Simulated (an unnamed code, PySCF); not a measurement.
Al(Me)(PH2)2 (CH7AlP2), SMILES [PH2][Al]([CH3])[PH2]. Atoms are numbered in the order given.

```xyz
11

Al     0.3184    -0.0234    -0.1978
C      2.0989    -0.5076    -0.8424
H      2.0852    -1.5314    -1.2584
H      2.8514    -0.4998    -0.0365
H      2.4483     0.1602    -1.6471
P     -0.2735    -0.3580     2.0184
H      0.3033    -1.6591     2.0942
H     -1.5938    -0.8118     1.7371
P     -1.1663     1.1246    -1.5586
H     -2.3154     0.3863    -1.1553
H     -0.8961     0.3339    -2.7133
```

Geometry: ωB97X-D3(BJ)/def2-SVP. Other conformers were not sampled.

Two levels are set side by side: PBE-D3(BJ)/def2-SVP (unnamed code) and ωB97X-D3(BJ)/def2-SVP (PySCF). Each level has its own optimised geometry; the coordinates shown are those of the second. Differences are taken from unrounded values.

```csv
quantity,ωB97X-D3(BJ),PBE-D3(BJ),PBE-D3(BJ) minus ωB97X-D3(BJ)
mean bond length (Å),1.560,1.577,0.017
bond Al1–C2 (Å),1.955,1.968,0.014
bond Al1–P6 (Å),2.318,2.352,0.033
bond Al1–P9 (Å),2.318,2.352,0.033
bond C2–H3 (Å),1.105,1.112,0.007
bond C2–H4 (Å),1.103,1.110,0.007
bond C2–H5 (Å),1.103,1.110,0.007
bond P6–H7 (Å),1.425,1.442,0.017
bond P6–H8 (Å),1.424,1.441,0.016
bond P9–H10 (Å),1.424,1.441,0.016
bond P9–H11 (Å),1.425,1.442,0.017
```

GGA bonds tend to be longer and softer than those of functionals with exact exchange. Differences between two approximate levels are no errors against the true value.
